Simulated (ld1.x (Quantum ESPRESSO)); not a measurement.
## How hard is this protactinium (Pa) TM potential?

```
Element                 : protactinium (Pa)
Generator               : ld1.x (Quantum ESPRESSO) 7.5
Type                    : norm-conserving Troullier–Martins (Kleinman–Bylander form)
Functional              : LDA (PZ)
Relativity              : scalar-relativistic
Frozen core             : [Rn]
Valence charge          : 5
Reference configuration : 5f2 6d1 7s1.5 7p0 (charge +0.5)
Partial waves           : 7s (bound): rc 3.40 bohr; 7p (bound, empty): rc 4.20 bohr; 5f (bound): rc 1.15 bohr; 6d (bound): rc 3.25 bohr
Local potential         : the d channel
Core correction         : a·sin(br)/r model core inside 1.15 bohr
```

The pseudo-atom Hamiltonian at the reference potential is diagonalised in spherical Bessel functions j_l(qr) that vanish at 20 bohr, with q² up to the cutoff. All-electron valence levels (Ry): 7s -0.4987, 7p -0.2394, 5f -0.3938, 6d -0.3794.

Q: How do the lowest levels (Ry) of each channel move with the cutoff, and are there ghosts?

A:

```json
{"cutoff (Ry)": "8", "s #1": "-0.8987", "s #2": "-0.4983", "s #3": "-0.0953", "p #1": "-0.2393", "f #1": "0.0117", "f #2": "0.0973", "d #1": "-0.3767", "d #2": "-0.0407", "Σ f·Δε (mRy)": "814.1"}
{"cutoff (Ry)": "21", "s #1": "-0.9104", "s #2": "-0.4986", "s #3": "-0.0953", "p #1": "-0.2394", "f #1": "0.0111", "f #2": "0.0950", "d #1": "-0.3794", "d #2": "-0.0411", "Σ f·Δε (mRy)": "809.8"}
{"cutoff (Ry)": "40", "s #1": "-0.9105", "s #2": "-0.4987", "s #3": "-0.0953", "p #1": "-0.2394", "f #1": "0.0069", "f #2": "0.0763", "d #1": "-0.3794", "d #2": "-0.0411", "Σ f·Δε (mRy)": "801.2"}
{"cutoff (Ry)": "70", "s #1": "-0.9105", "s #2": "-0.4987", "s #3": "-0.0953", "p #1": "-0.2394", "f #1": "-0.2631", "f #2": "0.0162", "d #1": "-0.3794", "d #2": "-0.0411", "Σ f·Δε (mRy)": "261.3"}
{"cutoff (Ry)": "110", "s #1": "-0.9105", "s #2": "-0.4987", "s #3": "-0.0953", "p #1": "-0.2394", "f #1": "-0.3853", "f #2": "0.0152", "d #1": "-0.3794", "d #2": "-0.0411", "Σ f·Δε (mRy)": "16.8"}
{"cutoff (Ry)": "200", "s #1": "-0.9105", "s #2": "-0.4987", "s #3": "-0.0953", "p #1": "-0.2394", "f #1": "-0.3937", "f #2": "0.0152", "d #1": "-0.3794", "d #2": "-0.0411", "Σ f·Δε (mRy)": "0.1"}
{"cutoff (Ry)": "400", "s #1": "-0.9105", "s #2": "-0.4987", "s #3": "-0.0953", "p #1": "-0.2394", "f #1": "-0.3937", "f #2": "0.0152", "d #1": "-0.3794", "d #2": "-0.0411", "Σ f·Δε (mRy)": "0.0"}
```

Result: ghost states, extra bound levels that the all-electron valence spectrum of the same l lacks: s at -12.4 eV, p at -0.81 eV (a true bound ghost makes a file unfit for plane-wave use); 10 mRy is reached at 120 Ry and 1 mRy at 160 Ry.

Timing: the calculation behind this took 3.5 s (wall time) on one thread (processor not recorded).
